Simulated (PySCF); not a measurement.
PySCF was given this input:
```python
from pyscf import gto, scf

mol = gto.Mole()
mol.atom = '''
    C    -0.48205252   -0.96009797   -1.71425244
    Ge   -0.00000000   -0.00000000    0.00000000
    C     0.13979984    1.92665059   -0.60108043
    C    -1.38582476   -0.69750621    1.29838323
    C     1.72807744   -0.26904641    1.01694964
    H    -1.45657332   -0.64326760   -2.07542220
    H    -0.49790885   -2.02649429   -1.50552665
    H     0.27774436   -0.72083335   -2.45355596
    H     0.31669866    2.53824831    0.27964314
    H    -0.79965512    2.19475665   -1.07716035
    H     0.95675581    2.05479757   -1.30583369
    H    -2.36690453   -0.51581762    0.86769691
    H    -1.25368661   -1.76188944    1.47200266
    H    -1.26648825   -0.15660439    2.23341937
    H     1.78839900   -1.31731892    1.29729694
    H     2.54811473    0.00406360    0.35818660
    H     1.75350412    0.35035948    1.90925323
'''
mol.basis = 'sto-3g'
mol.charge = 1
mol.spin = 1
mol.verbose = 4
mol.build()

mf = scf.UHF(mol)
mf.kernel()
```

Predict the number of basis functions from HF/STO-3G (PySCF).

50

What Mulliken (on the basis functions themselves) charges in atom order does HF/STO-3G give?

C1 -0.29, Ge2 0.79, C3 -0.29, C4 -0.29, C5 -0.29, H6 0.11, H7 0.11, H8 0.11, H9 0.11, H10 0.11, H11 0.11, H12 0.11, H13 0.11, H14 0.11, H15 0.11, H16 0.11, H17 0.11

What <S^2> does HF/STO-3G give?

0.784

What nuclear repulsion energy does HF/STO-3G give?

391.1392 Eh

What HOMO energy does HF/STO-3G give?

-14.55 eV

What is the computed total energy (HF/STO-3G)?

-2208.1354 Eh

These values belong to the state on which the SCF converged, which isn't shown to be the lowest.
